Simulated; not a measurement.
All-electron atom: La+ in [Xe] 5d2.

Method: scalar-relativistic Kohn-Sham, exchange-only LDA, spin-polarised, spherical densities, point nucleus; open shells are filled with parallel spins first (spin-orbit coupling, left out, can overturn this in heavy ions); computed with a radial shooting solver on a logarithmic mesh with Libxc functionals.

Energy parts (hartree):
part                   energy
total              -8481.2051
kinetic             8973.5081
electron-nucleus  -20532.9260
Hartree             3269.3053
exchange            -191.0926

Orbitals (lengths in bohr, moments of r in powers of bohr; <r^-3> diverges for s and p1/2; r(max) is where P^2 peaks; r(90%) holds 90 % of the orbital's charge):
orbital  occ.  eigenvalue (hartree)   r(max)      <r>  r(90%)  <r^-3>
1s up       1             -1422.683  0.01609  0.02509  0.0452       -
1s down     1             -1422.683  0.01609  0.02509  0.0452       -
2s up       1             -226.5669  0.09102   0.1075   0.166       -
2s down     1             -226.5652  0.09102   0.1075   0.166       -
2p up       3             -203.1697  0.07314  0.09428   0.153    7480
2p down     3             -203.1685  0.07314  0.09428   0.153    7480
3s up       1             -48.50018   0.2607   0.2856   0.419       -
3s down     1             -48.49918   0.2607   0.2856   0.419       -
3p up       3             -41.02859   0.2550   0.2835   0.425    1483
3p down     3             -41.02753   0.2550   0.2835   0.425    1483
3d up       5             -30.26426   0.2100   0.2602   0.407   203.7
3d down     5             -30.26280   0.2100   0.2602   0.407   203.7
4s up       1              -9.84820   0.6083   0.6547   0.941       -
4s down     1              -9.84548   0.6083   0.6547   0.941       -
4p up       3              -7.41694   0.6355   0.6938    1.01   318.5
4p down     3              -7.41431   0.6355   0.6938    1.01   318.4
4d up       5              -3.89879   0.6720   0.7688    1.16   35.64
4d down     5              -3.89576   0.6720   0.7685    1.16   35.65
5s up       1              -1.54175    1.409    1.566    2.26       -
5s down     1              -1.51789    1.404    1.554    2.23       -
5p up       3              -0.94206    1.594    1.829    2.68   45.62
5p down     3              -0.90794    1.583    1.804    2.64   47.32
5d up       2              -0.25574    2.307    2.976    4.65   2.166
5d down     0              -0.19597    2.230    2.919    4.60   2.389

The highest occupied level is 5d up at -6.959 eV. Summed over all electrons, <r^2> = 61.59 bohr^2, which gives a Langevin (diamagnetic) susceptibility term of -48.8 x 10^-6 cm^3/mol. The density falls to 0.001 e/bohr^3 at r = 4.47 bohr.

The calculation behind this needed 0.21 s of wall time on one thread of Arm Neoverse V2. The host was shared with other jobs.
